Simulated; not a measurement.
Two isomers of C2H7NSi: A = `CC1N[SiH2]1`, B = `C=C[SiH2]N`.

Gas-phase electronic energies from the program, PBE0-D4/def2-TZVP geometries. CCSD(T)/CBS is the MP2 limit (def2-TZVPP, def2-QZVPP) plus CCSD(T) − MP2 in def2-TZVPP, frozen cores. DFT in def2-TZVPP. B3LYP here is the variant with VWN-RPA as its local correlation; programs differ in this. One conformer a species, not always the lowest.

Problem. Which isomer does CCSD(T)/CBS put lower? Give the gap. (Estimate.)

Solution. Computed: B, by 116.1 kJ/mol.

Problem. Give E(B) − E(A) in kJ/mol with B3LYP, PBE0-D4, ωB97M-V, B2PLYP, PBE-D4, r2SCAN-D4, CCSD(T)/def2-TZVPP. (Best estimate.)

Solution. The program gave: B3LYP -118.8, PBE0-D4 -97.2, ωB97M-V -110.5, B2PLYP -117.1, PBE-D4 -93.1, r2SCAN-D4 -103.1, CCSD(T)/def2-TZVPP -115.1. None reverses the order clearly.

Problem. Does the order hold for the free energy at 298.15 K (harmonic terms from PBE0-D4)? (Estimate.)

Solution. The calculation gave: Yes: G(B) − G(A) = -124.9 kJ/mol, for one conformer each.

Largest T1 diagnostic: 0.012.

In def2-TZVPP, CCSD(T) changes the Hartree–Fock value by +31.0 kJ/mol (the triples alone add +3.1 kJ/mol) and MP2 changes it by +37.8 kJ/mol. Leaving LDA and LC-ωPBE aside and taking each functional with its dispersion term where it has one, the values, not all of them listed here, spread over 32.6 kJ/mol, from BHLYP-D4 to PBE-D4. LDA lies +16.2 kJ/mol from PBE without D4.

Wall times of runs on species here (11 atoms): LC-wPBE/def2-TZVPP single point, 3.6 s; BHLYP-D4/def2-TZVPP single point (2 runs), 4.2 to 7 s each; MP2/def2-QZVPP single point (2 runs), 32 to 51 s each; CCSD(T)/def2-TZVPP single point (2 runs), 3.6 to 8 min each. They ran on 2 threads of Arm Neoverse V1 (where recorded). Some hosts were shared with other jobs. The program was a development build.
